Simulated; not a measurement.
A set of 12 reactions (substitution), with CCSD(T)/CBS values in kJ/mol:

```csv
reaction,ΔE
`OC#C[SiH3]` + H₂S → `[SiH3]C#CS` + H₂O,-57.0
`C=CCCCCCC` + HCl → `CCCCCCl` + `C=CC`,12.9
`C/C(O)=N\[SiH3]` + `CC(=N)Cl` → `C/N=C(/C)Cl` + `O/C=N/[SiH3]`,41.4
`CC[O][SnH]([CH3])[F]` + `[Cl][Hf]([Cl])([Cl])[SeH]` → `CC[Se][Hf]([Cl])([Cl])[Cl]` + `[CH3][SnH]([OH])[F]`,-47.3
`F/C=C(\[SiH3])CF` + `CN[SiH3]` → `CN([SiH3])CF` + `F/C=C/[SiH3]`,-11.8
`CBNC` + `[NH]=[Nb]([F])([F])[F]` → `C[N]=[Nb]([F])([F])[F]` + `BNC`,49.0
`C#C[O][SnH2][NH2]` + `N=CO` → `C#C/N=C/O` + `[NH2][SnH2][OH]`,-8.5
`CCC(C)(CC)CC` + `[SH][SnH3]` → `CC[S][SnH3]` + `CCC(C)CC`,15.9
`C/C=C/C(F)F` + H₂S → `C/C=C/S` + `FCF`,27.2
`[CH3][AlH][SiH](C)S` + `[CH3][GeH]([OH])[SeH]` → `C[O][GeH]([CH3])[SeH]` + `[CH3][AlH][SiH2]S`,98.3
`NC(F)OCF` + H₂S → `NC(F)OCS` + H–F,-6.6
`CCC(C)C(C)C` + NH₃ → `CCC(C)N` + `CCC`,29.5
```

Isolated molecules relaxed with PBE0-D4/def2-TZVP; ΔE leaves out vibrations. CCSD(T)/CBS adds triple-zeta CCSD(T) − MP2 to the extrapolated MP2 energy (def2 sets, frozen cores). This one scheme is used for every species. Double bonds are as drawn, so ΔE can hold a change between cis and trans. Functionals use def2-TZVPP. B3LYP here is the variant with VWN-RPA as its local correlation; programs differ in this. def2 core potentials past Kr. For Ge, Hf, Nb, Se, Sn outer-core shells are correlated without core-valence functions, which leaves a few kJ/mol of doubt a bond. Scalar relativity is left out up to krypton. Each species was taken in one conformer, which may not be the lowest. Close contacts that the SMILES don't draw, and that count in the energies: H···Hf 2.67 Å in `CC[Se][Hf]([Cl])([Cl])[Cl]`.

(1) Give the mean, mean absolute and largest difference (level minus CCSD(T)/CBS, kJ/mol) for: PBE0-D4, B3LYP-D4, ωB97X-V, B2PLYP, r2SCAN, B3LYP, HF/def2-TZVPP, SCS-MP2/def2-TZVPP, CCSD/def2-TZVPP, CCSD(T)/def2-TZVPP, MP2/def2-QZVPP, HF/CBS(def2), MP2/CBS(def2), CCSD/CBS(def2). (Estimate.)

The largest T1 diagnostic in the set is 0.021, for `[NH]=[Nb]([F])([F])[F]` (customary mark 0.02).

CCSD(T)/CBS is a level of theory with its own doubt, and the functionals carry their triple-zeta basis error, so these figures describe this set and don't rank the functionals.

Results:

(1) The program gave:
| level | mean | mean absolute | largest |
| --- | --- | --- | --- |
| PBE0-D4 | 0.0 | 3.6 | 11.2 |
| B3LYP-D4 | -1.0 | 6.1 | 12.0 |
| ωB97X-V | 2.6 | 5.7 | 15.7 |
| B2PLYP | -1.9 | 6.2 | -13.5 |
| r2SCAN | 0.2 | 5.4 | 14.2 |
| B3LYP | -2.4 | 10.4 | -23.7 |
| HF/def2-TZVPP | 1.9 | 13.8 | 30.2 |
| SCS-MP2/def2-TZVPP | -1.7 | 3.1 | -10.0 |
| CCSD/def2-TZVPP | 2.2 | 3.9 | 10.5 |
| CCSD(T)/def2-TZVPP | 1.3 | 2.9 | 7.4 |
| MP2/def2-QZVPP | -2.5 | 5.2 | -12.6 |
| HF/CBS(def2) | 1.9 | 13.7 | 29.5 |
| MP2/CBS(def2) | -3.0 | 5.5 | -13.0 |
| CCSD/CBS(def2) | 0.9 | 1.9 | 4.4 |

Wall-clock times of runs on species here (2 to 26 atoms): PBE0-D4/def2-TZVPP single point (46 runs), 0.15 to 15 s each on 2 to 6 threads, plus one NVIDIA H100 GPU for 8 of the runs; wB97X-V/def2-TZVPP single point (46 runs), 0.4 to 17 s each on 2 to 6 threads, plus one NVIDIA H100 GPU for 8 of the runs; PBE0-D4/def2-TZVP relaxation (46 runs), 0.6 s to 2.3 min each on 2 to 6 threads, plus one NVIDIA H100 GPU for 8 of the runs; PBE0-D4/def2-TZVP vibrational analysis (29 runs), 0.8 s to 5.6 min each on 2 to 4 threads, plus one NVIDIA H100 GPU for one of the runs. They ran on various AMD EPYC, Arm Neoverse and Intel Xeon processors (where recorded). Some hosts and some GPUs were shared, and the program was a development build.
